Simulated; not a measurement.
[OsCp(CO)2(PF3)]+ (C₇H₅F₃O₂OsP⁺) was relaxed with PBE-D4 (def2-SVP) in these states: charge +1 singlet, charge +1 triplet. The geometries follow in no particular order.

In the def2 sets Os takes a core potential; there is no spin–orbit coupling.

A:

| atom | x (Å) | y (Å) | z (Å) |
| --- | --- | --- | --- |
| Os1 | -0.310 | 0.139 | 0.359 |
| C2 | 0.390 | -0.897 | -1.566 |
| C3 | -0.390 | -1.832 | -0.814 |
| C4 | 0.267 | -2.070 | 0.447 |
| C5 | 1.484 | -1.291 | 0.453 |
| C6 | 1.561 | -0.564 | -0.776 |
| H7 | 0.167 | -0.532 | -2.576 |
| H8 | -1.335 | -2.288 | -1.141 |
| H9 | -0.061 | -2.766 | 1.228 |
| H10 | 2.225 | -1.263 | 1.263 |
| H11 | 2.381 | 0.099 | -1.081 |
| C12 | -0.092 | 0.726 | 2.175 |
| O13 | 0.087 | 1.016 | 3.275 |
| C14 | -2.220 | 0.233 | 0.542 |
| O15 | -3.369 | 0.221 | 0.624 |
| P16 | -0.232 | 2.261 | -0.401 |
| F17 | 1.122 | 3.057 | -0.168 |
| F18 | -1.290 | 3.313 | 0.129 |
| F19 | -0.386 | 2.437 | -1.971 |

B:

```
atom    x (Å)    y (Å)    z (Å)
 Os1   0.5833  -0.1815  -0.4422
  C2  -0.0935   0.7808   1.5862
  C3   1.3216   0.5482   1.6429
  C4   1.5339  -0.8722   1.5916
  C5   0.2600  -1.5170   1.4290
  C6  -0.7509  -0.4961   1.4474
  H7  -0.5855   1.7608   1.6462
  H8   2.0987   1.3129   1.7696
  H9   2.5116  -1.3755   1.6036
 H10   0.0853  -2.5987   1.3653
 H11  -1.8338  -0.6699   1.3908
 C12   0.1095  -1.4119  -1.8426
 O13  -0.1402  -2.2039  -2.6437
 C14   1.4422   1.0880  -1.6060
 O15   2.0034   1.8544  -2.2611
 P16  -1.7007   0.9729  -1.3086
 F17  -2.7323  -0.2551  -1.3095
 F18  -1.3803   1.0655  -2.8731
 F19  -2.7322   2.1982  -1.1859
```

Question: Judge from the bond lengths which geometry belongs to which state (an estimate).

Answer: A is the charge +1 singlet (Os1–P16 2.256 Å, Os1–C4 2.284 Å, Os1–C2 2.295 Å); B is the charge +1 triplet (Os1–P16 2.702 Å, Os1–C4 2.349 Å, Os1–C2 2.345 Å).

Of two timed runs behind this (PBE-D4/def2-SVP relaxation; inputs of 19 atoms), the shorter took 52 s of wall time and the longer 2.5 min, on 6 threads of Intel Xeon at 2.5 GHz. Launch command: `dft run in.yaml --threads 6 --pin off --events-out ev --progress --plain --max-ram 7833MiB`. The hosts were shared with other jobs. The program was a development build.
